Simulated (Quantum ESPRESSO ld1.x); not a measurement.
The numbers below are computed, except where a source is named.
Am I, 95 electrons, occupied as [Rn] 5f6 6d1 7s1 7p1 (not the ground configuration). Code: ld1.x of Quantum ESPRESSO 7.5. Model: scalar-relativistic Kohn-Sham, LDA (Slater exchange, Perdew-Wang correlation), spin-polarised, spherical densities, point nucleus; open shells are filled with parallel spins first.

Normalised radial functions P(r) = r R(r), r in bohr:

```
   r/bohr * 7p up (the largest magnitude, 0.485, reaches the edge; | marks zero)
 0.001448                             *
 0.001712                             *
 0.002042                             *
 0.002415                             *
 0.002857                             *
  0.00338                             *
 0.003998                             *
  0.00473                             *
 0.005595                             |*
 0.006619                             |*
 0.007829                             |*
 0.009262                             |*
  0.01096                             |*
  0.01296                             | *
  0.01533                             | *
  0.01814                             | *
  0.02145                             | *
  0.02538                             |  *
  0.03026                             |  *
   0.0358                             | *
  0.04235                             | *
  0.05009                             |*
  0.05926                             *
   0.0701                           * |
  0.08292                          *  |
  0.09809                          *  |
    0.116                          *  |
   0.1373                           * |
   0.1624                             *
   0.1921                             |  *
   0.2272                             |    *
   0.2688                             |    *
   0.3179                             |  *
   0.3761                             *
   0.4485                        *    |
   0.5305                      *      |
   0.6276                      *      |
   0.7424                          *  |
   0.8782                             |  *
    1.039                             |       *
    1.229                             |           *
    1.454                             |          *
     1.72                             |       *
    2.034                             |*
    2.406                      *      |
    2.847             *               |
    3.367       *                     |
    3.983   *                         |
    4.712  *                          |
    5.574    *                        |
    6.647         *                   |
    7.863              *              |
    9.301                    *        |
       11                        *    |
    13.02                           * |
     15.4                            *|
    18.21                             *
    21.54                             *
```

7p up: eigenvalue -2.142 eV, 5 radial nodes at r = 0.0570, 0.162, 0.369, 0.816, 2.07 bohr, <r> = 5.37 bohr, 90 % of the charge inside 7.95 bohr.

The calculation behind this took 2.2 s on one thread (processor not recorded).
